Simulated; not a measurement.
Vertical singlet–triplet gap (eV) of eight silicon and germanium compounds: PBE beside PBE0, computed with an electronic-structure code for isolated molecules in the bases named; differences from unrounded values. The eight are the first of their class met in an unordered collection, after screening for sound electronic states; none was chosen by its value. Functionals give these values as differences of separate SCF runs (ΔSCF), EOM-CCSD as a root; each molecule has one DFT geometry for both levels.

```tsv
molecule	basis	PBE0	PBE	difference
Si(F)(Cl)(Br)(NH2) (BrClFH2NSi), SMILES N[Si](F)(Cl)Br	def2-SVPD	6.60	6.02	-0.58
C2H9NOSi2, SMILES [SiH3]/N=C\CO[SiH3]	def2-SVPD	3.35	3.28	-0.07
Si(H)3(OAc) (C₂H₆O₂Si), SMILES O=C(C)O[SiH3]	def2-SVPD	5.23	5.28	0.05
C2H7FOSi2, SMILES C=C[Si@H](O[SiH3])F	def2-SVPD	4.01	4.20	0.18
C₃H₅ClOSi, SMILES Cl[Si@@H]1C=COC1	def2-SVPD	3.97	4.00	0.04
C2H7ClSi3, SMILES Cl[Si@@H]1C=C[SiH2][SiH2]1	def2-SVPD	3.92	4.03	0.10
C₂H₆OSi₂, SMILES [SiH2]1O[SiH2]C=C1	def2-SVPD	4.02	4.16	0.14
Si(All)(H)3 (C3H8Si), SMILES C=CC[SiH3]	def2-SVPD	4.11	4.24	0.12
```

PBE lies below PBE0 in 2 and above it in 6 of the eight; the mean signed difference is 0.00 and the largest -0.58 eV.
